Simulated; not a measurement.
The structure below was handed to an optimiser as a first guess. [H11Si5]+ (intended: bonds 11 H–Si, 4 Si–Si), all coordinates scaled by 1.25.

```xyz
16

Si    -1.4065    -0.0291     2.5159
Si     0.0371    -0.0233    -0.0209
Si    -0.0419     2.8591    -0.8698
Si    -1.5416    -1.7872    -1.8828
Si     2.7797    -1.0550     0.6570
H     -1.0063     0.8165     4.0992
H     -2.9706    -0.8588     3.0086
H      0.7609     3.9076     0.3891
H      0.8189     2.9914    -2.4716
H     -1.7981     3.3375    -1.0361
H     -0.5544    -2.0106    -3.3993
H     -1.8719    -3.3944    -1.0859
H     -3.1225    -0.9594    -2.2724
H      2.9557    -1.1330     2.4752
H      2.9362    -2.7289    -0.0506
H      4.0254     0.0675    -0.0558
```
Charge +1, spin multiplicity 1.

Level of theory: PBE0/def2-TZVP, restricted.

After 43 energy evaluations the energy has fallen by 279.1 kcal/mol and it rearranges. In the stretched start no pair is close enough to count as bonded; the bonds at the end include Si1–Si2 (2.92 → 2.34 Å), Si1–Si3 (4.65 → 2.31 Å), Si1–H6 (1.84 → 1.48 Å), Si1–H7 (1.84 → 1.48 Å), Si2–Si4 (3.01 → 2.36 Å), Si2–Si5 (3.01 → 2.36 Å), Si2–H9 (3.96 → 1.69 Å), Si3–H8 (1.82 → 1.48 Å). H9 bridges Si2 and Si3, and the intended Si2–Si3 bond is not counted at the end. The end point (Cs): minimum.

Final geometry:
```xyz
16

Si    -1.1537     0.4323     1.7818
Si     0.0777    -0.4262    -0.0094
Si    -0.5754     2.1399     0.3380
Si    -1.1593    -1.4040    -1.7680
Si     2.3819    -0.7757     0.3738
H     -0.4510     0.4697     3.0789
H     -2.5920     0.1018     1.7845
H      0.5882     3.0059     0.6201
H      0.2248     1.1062    -0.7000
H     -1.5396     2.6447    -0.6615
H     -0.3493    -1.3012    -3.0023
H     -1.3701    -2.8051    -1.3366
H     -2.4317    -0.6505    -1.8603
H      2.8156     0.2733     1.3259
H      2.4579    -2.1318     0.9643
H      3.0762    -0.6793    -0.9296
```

Another start of this set ends 0.43 kcal/mol lower at this level (bonds 12 H–Si, 5 Si–Si; Cs). On the way the run from the scaled start lingered on a plateau 16.2 kcal/mol above its end. Bonds are judged by distance (1.2 times the sum of covalent radii, 1.32 for bridging hydrogen, 1.5 where pieces are held stiffly; atoms across a flat four-ring of two O, N, S or halogen bridges, and doubly bridged s-block atoms, are not joined).
